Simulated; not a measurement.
`CBC(Cl)Br` and `C=CC(Cl)Br` differ in one atom or group.

PBE0-D4/def2-TZVP geometries, multiplicity 1. Each molecule was computed in one conformer, which needn't be the lowest.

Scalar relativity is left out up to krypton.

```json
{"property": "HOMO–LUMO gap (PBE/def2-TZVPP) / eV", "`CBC(Cl)Br`": "4.63"}
{"property": "LUMO energy (PBE0/def2-TZVPP) / eV", "`CBC(Cl)Br`": "-1.35"}
{"property": "HOMO–LUMO gap (PBE0/def2-TZVPP) / eV", "`CBC(Cl)Br`": "6.92"}
{"property": "HOMO energy (PBE0/def2-TZVPP) / eV", "`CBC(Cl)Br`": "-8.27"}
{"property": "HOMO energy (PBE/def2-TZVPP) / eV", "`CBC(Cl)Br`": "-6.95"}
{"property": "HOMO–LUMO gap (B3LYP/def2-TZVPP) / eV", "`CBC(Cl)Br`": "6.44"}
```

**Question.** Give the same properties after the change, and the shifts. (An estimate is asked.)

**Answer.** Computed: 
```json
{"property": "HOMO–LUMO gap (PBE/def2-TZVPP) / eV", "`C=CC(Cl)Br`": "4.69", "shift": "0.06"}
{"property": "LUMO energy (PBE0/def2-TZVPP) / eV", "`C=CC(Cl)Br`": "-1.04", "shift": "0.31"}
{"property": "HOMO–LUMO gap (PBE0/def2-TZVPP) / eV", "`C=CC(Cl)Br`": "6.91", "shift": "-0.01"}
{"property": "HOMO energy (PBE0/def2-TZVPP) / eV", "`C=CC(Cl)Br`": "-7.94", "shift": "0.33"}
{"property": "HOMO energy (PBE/def2-TZVPP) / eV", "`C=CC(Cl)Br`": "-6.71", "shift": "0.24"}
{"property": "HOMO–LUMO gap (B3LYP/def2-TZVPP) / eV", "`C=CC(Cl)Br`": "6.42", "shift": "-0.02"}
```

B3LYP here is the variant with VWN-RPA as its local correlation; programs differ in this.

Spin–orbit coupling is left out; it splits and shifts lone-pair levels of the heavy atoms by tenths of an eV.

Positive LUMOs are unbound, so they and the gaps depend on the basis.

Wall-clock times of runs on species here (9 to 10 atoms): PBE0-D4/def2-TZVPP single point (2 runs), 2.1 to 4.3 s each; PBE0-D4/def2-TZVP relaxation (2 runs), 23 to 50 s each; PBE0-D4/def2-TZVP vibrational analysis, 97 s. They ran on 4 threads of Arm Neoverse V1 (where recorded). Some hosts were shared with other jobs. The program was a development build.
